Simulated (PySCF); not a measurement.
C2H6ClGe (SMILES [CH3][Ge]([CH3])[Cl]), doublet, geometry from GFN2-xTB.

The PySCF input:
```python
from pyscf import gto, scf, dft

mol = gto.M(
    atom='''
C    -1.46227593   -1.38567636   -0.24122926
Ge    0.02346958   -0.18135771    0.51114402
C     1.79175284   -0.92385091   -0.22761516
Cl   -0.22727828    1.62377093   -0.66284067
H    -2.44170759   -0.97316624   -0.02411314
H    -1.38775922   -2.38226495    0.17966092
H    -1.31797432   -1.42742709   -1.31689746
H     1.65992525   -1.03916426   -1.29954464
H     2.60837650   -0.23618025   -0.03579624
H     2.01498204   -1.88529291    0.22143958
''',
    basis='cc-pvdz',
    spin=1,
    verbose=5,
)

mf = dft.UKS(mol)
mf.xc = 'blyp'
mf = mf.density_fit(auxbasis='def2-universal-jkfit')
mf.kernel()
```

Task: What is the computed HOMO energy (DF-BLYP/cc-pVDZ run with PySCF)?

Result: -4.89 eV

Task: Estimate the Mulliken (on the basis functions themselves) charges in atom order that DF-BLYP/cc-pVDZ returns for this input.

Result: C1 -0.13, Ge2 0.33, C3 -0.13, Cl4 -0.27, H5 0.04, H6 0.02, H7 0.04, H8 0.04, H9 0.04, H10 0.02

These values belong to the state on which the SCF converged, which isn't shown to be the lowest.
